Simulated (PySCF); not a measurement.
# Simulated characterisation data

Calculated, not measured (PySCF 2.14.0 with density-fitted response routines): σ from GIAO-PBE0/pcSseg-1, PBE0-D3(BJ)/def2-SVP structure. One computed conformer, non-relativistic Hamiltonian, no solvent, one averaged value for each set of equivalent atoms.

Chemical shifts δ = σref − σ; $^{1}$H, $^{13}$C against TMS, all at this level. Where no couplings were computed, multiplicities follow the n + 1 count of equivalent neighbours, and m marks all less simple cases (inequivalent or close neighbours, rings, F or P nearby). Shifts are as computed. Against solution values, carbons near 30 ppm lie about +2 ppm off and those near 130 ppm about +5 ppm. Of 1211 compounds with measured shifts, 218 miss one by over three times the rms of a fit or turn the order of signals round; such compounds aren't used in these exercises.

Compound 1 (C$_{4}$H$_{12}$O$_{2}$Si$_{2}$). $^{1}$H NMR (400 MHz, computed): δ 5.25 (m, 1H), 4.81 (s, 3H), 4.37 (m, 1H), 4.02 (m, 1H), 3.99 (m, 1H), 3.78 (m, 1H), 1.08 (m, 1H), 1.01 (m, 1H), 0.94 (m, 1H), 0.52 (m, 1H). $^{13}$C{$^{1}$H} NMR (computed): δ 97.9 (CH), 57.4 (CH2), 16.7 (CH2), 9.0 (CH2). Structure: SMILES [SiH3]O[C@@H]1C[SiH2]CCO1.

Compound 2 (C$_{4}$H$_{12}$O$_{2}$Si$_{2}$). $^{1}$H NMR (400 MHz, computed): δ 4.83 (s, 3H), 4.47 (m, 1H), 4.18 (m, 1H), 4.17 (m, 1H), 4.00 (m, 1H), 3.25 (m, 1H), 3.16 (m, 1H), 3.13 (m, 1H), 0.94 (m, 1H), 0.62 (m, 1H). $^{13}$C{$^{1}$H} NMR (computed): δ 76.3, 69.3, 62.6, 11.3. Structure: `[SiH3]O[C@H]1COCC[SiH2]1`.

Of two timed runs behind this (PBE0/pcSseg-1 NMR shielding; inputs of 20 atoms), the shorter needed 84 s of wall time and the longer 91 s, on one thread of Arm Neoverse N1. The hosts were shared with other jobs, which can slow a run.
